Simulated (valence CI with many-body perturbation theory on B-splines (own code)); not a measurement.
Values are calculated unless marked as measured or tabulated.
# Sensitivity of CI+MBPT for Ra⁷⁵⁺

Method: relativistic CI+MBPT: three valence electrons over a frozen Dirac-Fock core [Ne], radial functions for each j: 6 s, 6 p, 5 d, 3 f, 1 g, with the one-electron correlation potential Σ1 (screened to all orders), the two-electron term Σ2, the three-electron term Σ3, Breit, model QED; selected single and double excitations, second order for the rest, scaled by the run's own slope (own B-spline code, finite nucleus).

No measured spectrum was set against this ion. As an estimate, large intervals hold to a few tenths of a per cent, small ones and those within an open d or f shell to about a per cent.

The reference run has the lowest level (3s^2 3p1/2) J=1/2 and an ionisation energy of 10365.1 eV. Its largest variational space holds 2830 state functions.

Levels are named by their leading jj configuration (3d3/2^4 stands for four electrons in 3d with j = 3/2), which in mixed levels can hold well under half, so a name can repeat and another be missing. Letters in brackets count levels of one name in rising energy.

Changed runs:
A. screening of Σ1 on → off; highest l in the core sums 6 → 5
B. Davidson tolerance 2e-05 → 0.001
C. shift of the energy in Σ1 (hartree) 0 → -50.7; three-electron term on → off
D. cutoff of virtual states (hartree) 15488 → 1014 (bad on purpose)

Excitation energies of the reference run in cm⁻¹, and shifts in cm⁻¹:

| Level | Reference | A | B | C | D |
| --- | --- | --- | --- | --- | --- |
| (3s 3p1/2^2) J=1/2 | 1810660 | -34 | 0 | +8.7 | +746 |
| (3s^2 3p3/2) J=3/2 | 6808590 | +21 | 0 | -157 | -861 |
| (3s 3p1/2 3p3/2) J=3/2 [a] | 8298790 | -13 | 0 | -319 | -163 |
| (3s 3p1/2 3p3/2) J=5/2 | 8487830 | -13 | 0 | -221 | -184 |
| (3s 3p1/2 3p3/2) J=3/2 [b] | 8670940 | -33 | 0 | -171 | -488 |
| (3s 3p1/2 3p3/2) J=1/2 | 8794530 | -12 | 0 | -52 | -137 |
| (3s^2 3d3/2) J=3/2 | 9192090 | -70 | 0 | +322 | -1213 |
| (3s 3p1/2 3d3/2) J=3/2 [a] | 10383500 | -108 | 0 | -105 | -528 |
| (3p1/2^2 3p3/2) J=3/2 | 10534900 | -78 | 0 | -58 | +22 |
| (3s^2 3d5/2) J=5/2 | 10546600 | -46 | 0 | +221 | -1935 |
| (3s 3p1/2 3d3/2) J=5/2 | 10602200 | -125 | 0 | +96 | -895 |
| (3s 3p1/2 3d3/2) J=1/2 | 10880500 | -125 | 0 | +321 | -902 |
| Ionisation energy (eV) | 10365.1 | +0.014 | 0 | -0.0073 | -0.39 |

No effect on these energies: B.

Time and hardware: 5 timed runs behind this took 5.2 to 7 s of wall time each (median 6.6 s), on one thread of Arm Neoverse V2. The hosts were shared, so the times are rough.
